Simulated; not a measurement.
The numbers below are computed, except where a source is named.
Hg+, configuration [Xe] 4f14 5d10 6s0.75 7s0.25 (fractional occupations, a model configuration). Level of theory: Dirac Kohn-Sham, LDA (Slater exchange, Perdew-Wang correlation), spin-unpolarised, spherical densities, point nucleus (a radial shooting solver on a logarithmic mesh with Libxc functionals).

Radial electron density D(r) = 4 pi r^2 rho(r):

```
   r/bohr * D(r) (the largest magnitude, 149, reaches the edge; | marks zero)
 0.001028 |   *
 0.001216 |     *
 0.001427 |      *
 0.001688 |        *
 0.001981 |          *
 0.002343 |            *
 0.002772 |                *
 0.003253 |                   *
 0.003848 |                       *
 0.004552 |                           *
 0.005341 |                               *
 0.006319 |                                   *
 0.007474 |                                      *
 0.008771 |                                         *
  0.01038 |                                          *
  0.01218 |                                          *
   0.0144 |                                         *
  0.01704 |                                       *
  0.01999 |                                     *
  0.02365 |                                     *
  0.02798 |                                        *
  0.03283 |                                            *
  0.03884 |                                                 *
  0.04595 |                                                     *
  0.05392 |                                                      *
  0.06378 |                                                   *
  0.07485 |                                              *
  0.08854 |                                           *
   0.1047 |                                            *
   0.1229 |                                                 *
   0.1454 |                                                   *
    0.172 |                                              *
   0.2018 |                                    *
   0.2388 |                             *
   0.2802 |                            *
   0.3315 |                                *
   0.3921 |                                *
   0.4601 |                           *
   0.5443 |                   *
   0.6439 |            *
   0.7556 |         *
   0.8938 |       *
    1.057 |      *
    1.241 |     *
    1.468 |   *
    1.722 | *
    2.038 |*
     2.41 |*
    2.828 *
    3.346 *
    3.958 *
    4.645 *
    5.494 *
      6.5 *
    7.627 *
    9.023 *
    10.59 *
    12.53 *
    14.82 *
```

D(r) has 4 maxima, at r = 0.0112, 0.0510, 0.142, 0.368 bohr, and minima at 0.0220, 0.0914, 0.261 bohr, inside which lie 2.03, 11.08, 30.06 electrons.

Time and hardware: the calculation behind this needed 0.2 s of wall time on one thread (processor not recorded).
